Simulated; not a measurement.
CH$_{5}$InO$_{2}$Si, SMILES `O=[CH][InH][SiH2]O`. The species carries charge 0 and has multiplicity 1. In: def2 effective core potential.

| atom | x (Å) | y (Å) | z (Å) |
| --- | --- | --- | --- |
| O1 | -0.889 | 0.666 | -1.847 |
| C2 | -0.696 | -0.531 | -1.855 |
| In3 | 0.225 | -1.448 | -0.003 |
| Si4 | 0.540 | 0.633 | 1.487 |
| O5 | -0.106 | 1.883 | 0.636 |
| H6 | -0.990 | -1.086 | -2.780 |
| H7 | 0.500 | -3.150 | 0.034 |
| H8 | -0.148 | 0.496 | 2.802 |
| H9 | 1.981 | 0.875 | 1.781 |
| H10 | -0.417 | 1.663 | -0.256 |

(1) What are the harmonic wavenumbers in cm⁻¹ at PBE0-D4/def2-TZVP (finite differences of forces, unscaled)? (Best estimate.)

(2) Is this a minimum?

(3) Give the ideal-gas thermochemistry at 298.15 K and 1 bar (rigid rotor, harmonic oscillator; point group C1, symmetry number 1).

(4) And at 400, 500, 600, 800 and 1000 K?

Results:

(1) The program gave: 16, 72, 132, 168, 262, 301, 307, 428, 444, 517, 556, 720, 753, 811, 882, 956, 1056, 1367, 1718, 1800, 2185, 2193, 2798, 3668.

(2) Yes, all 24 modes are real.

(3) Zero-point energy 144.2 kJ/mol; H(298) − E = 169.0 kJ/mol; entropy 398.5 J/(mol·K), of which translation 174.4, rotation 119.8, vibration 104.3; G(298) − E = 50.2 kJ/mol. Modes under 100 cm⁻¹ are hindered rotations or soft bends, so the harmonic entropy is rough.

(4) 
```tsv
T (K)	H − E (kJ/mol)	S (J/mol/K)	G − E (kJ/mol)
400	182.5	437.4	7.6
500	197.4	470.6	-37.9
600	213.5	499.9	-86.4
800	248.5	550.2	-191.6
1000	286.3	592.3	-306.0
```

Wall-clock times of runs on this molecule (10 atoms): PBE0-D4/def2-TZVP relaxation, 2.4 min; PBE0-D4/def2-TZVP vibrational analysis, 3.1 min. They ran on 4 threads of Arm Neoverse V1. The hosts were shared with other jobs. The program was a development build.
